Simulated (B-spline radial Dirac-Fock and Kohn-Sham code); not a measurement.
**How core holes in Md³⁺ decay**

System: the Md³⁺ ion in the configuration [Rn] 5f10 7s2 (not the ground configuration).

These are calculated numbers from a B-spline atomic structure program; the model is independent-particle rates on relativistic LDA orbitals of the hole state (multipoles up to L = 3, Coulomb Auger matrix elements, transition energies from Dirac-Fock).

Partial widths are in eV. Coster-Kronig decay leaves a hole in the same principal shell; its rates are the weakest part of the model, often 1.5 to 2.5 times too large and more for N holes. Holes without an open Auger channel, or with an unreliable SCF state, are not listed.

| hole | radiative | Auger | Coster-Kronig | total | fluorescence yield | lifetime (fs) |
| --- | --- | --- | --- | --- | --- | --- |
| 1s | 132 | 2.48 | 0 | 134 | 0.982 | 0.00491 |
| 2s | 4.01 | 2.39 | 11.3 | 17.7 | 0.227 | 0.0372 |
| 2p1/2 | 6.75 | 3.17 | 2.65 | 12.6 | 0.538 | 0.0524 |
| 2p3/2 | 5.53 | 5.11 | 0 | 10.6 | 0.520 | 0.0618 |
| 3s | 0.210 | 1.89 | 18.1 | 20.2 | 0.0104 | 0.0325 |
| 3p1/2 | 0.218 | 1.98 | 13.8 | 16.0 | 0.0136 | 0.0410 |
| 3p3/2 | 0.247 | 3.00 | 9.05 | 12.3 | 0.0201 | 0.0535 |
| 3d3/2 | 0.339 | 4.14 | 0.467 | 4.95 | 0.0685 | 0.133 |
| 3d5/2 | 0.309 | 4.48 | 0 | 4.79 | 0.0646 | 0.138 |
| 4s | 0.0149 | 0.638 | 12.1 | 12.8 | 0.00117 | 0.0515 |
| 4p1/2 | 0.0176 | 0.676 | 10.9 | 11.6 | 0.00151 | 0.0568 |
| 4p3/2 | 0.0119 | 0.789 | 8.97 | 9.77 | 0.00121 | 0.0674 |
| 4d3/2 | 0.00810 | 0.927 | 5.37 | 6.31 | 0.00128 | 0.104 |
| 4d5/2 | 0.00626 | 1.06 | 5.02 | 6.09 | 0.00103 | 0.108 |
| 4f5/2 | 0.000290 | 0.778 | 0 | 0.778 | 0.000373 | 0.846 |
| 4f7/2 | 0.000255 | 0.879 | 0 | 0.879 | 0.000291 | 0.749 |
